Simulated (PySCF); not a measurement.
**Core binding energy against partial charge**

C3H9BO.
Bonds: C1–C2, C2–B3, B3–C4, B3–O5. Hydrogens: H6, H7, H8 on C1; H9, H10 on C2; H11, H12, H13 on C4; H14 on O5.

Binding energies: delta-SCF UKS SCAN, pcX-2 on the ionised atom, pcseg-1 elsewhere, spin-free X2C (PySCF). Charges: PBE0/pcSseg-1 ground-state density, for the ionised atom.

```
atom                environment  C 1s (eV)  Mulliken (e)  IAO (e)  Hirshfeld (e)  ESP (e)
  C2  sp3 carbon bound to boron     289.80        -0.448   -0.410         -0.146   -0.052
  C4  sp3 carbon bound to boron     290.18        -0.559   -0.591         -0.200   -0.711
  C1              methyl carbon     290.49        -0.324   -0.392         -0.111   -0.129
```

Question: How well does each charge scheme correlate with the binding energies over these sites?

Answer: Mulliken: r = 0.47, slope 1.4 eV per e; Hirshfeld: r = 0.34, slope 2.6 eV per e; IAO: r = 0.02, slope 0.1 eV per e; ESP: r = -0.17, slope -0.2 eV per e. On 3 points no scheme stands out.

Question: The point-charge model writes a binding energy as kq + V + constant, with V the potential of the other atoms' charges at the site. What does it give with the IAO charges?

Answer: V = Σ 14.40 eV Å × q/r over all other atoms: +3.94 eV at C2, +7.78 eV at C4, +3.88 eV at C1. Fitting binding energy − V to q gives k = 20.4 eV per e and leaves an rms residual of 0.16 eV, against 0.28 eV for the fit on q alone. The model has no term for differences in relaxation between sites.

The structure is a single PBE0-D3(BJ)/def2-SVP conformer in the gas phase; no vibrational or solvent corrections.

Conformer computed: `[CH3:1][CH2:2][B:3]([CH3:4])[OH:5]`: C1–C2–B3–C4 -70°, H–O5–B3–C2 -179°.

Cost: of two timed runs behind this (inputs of 14 atoms), the shorter took 11 s of wall time and the longer 26 s, on one thread of Arm Neoverse V2. Among them: PBE0/pcSseg-1 NMR shielding, 11 s. The hosts were shared with other jobs.
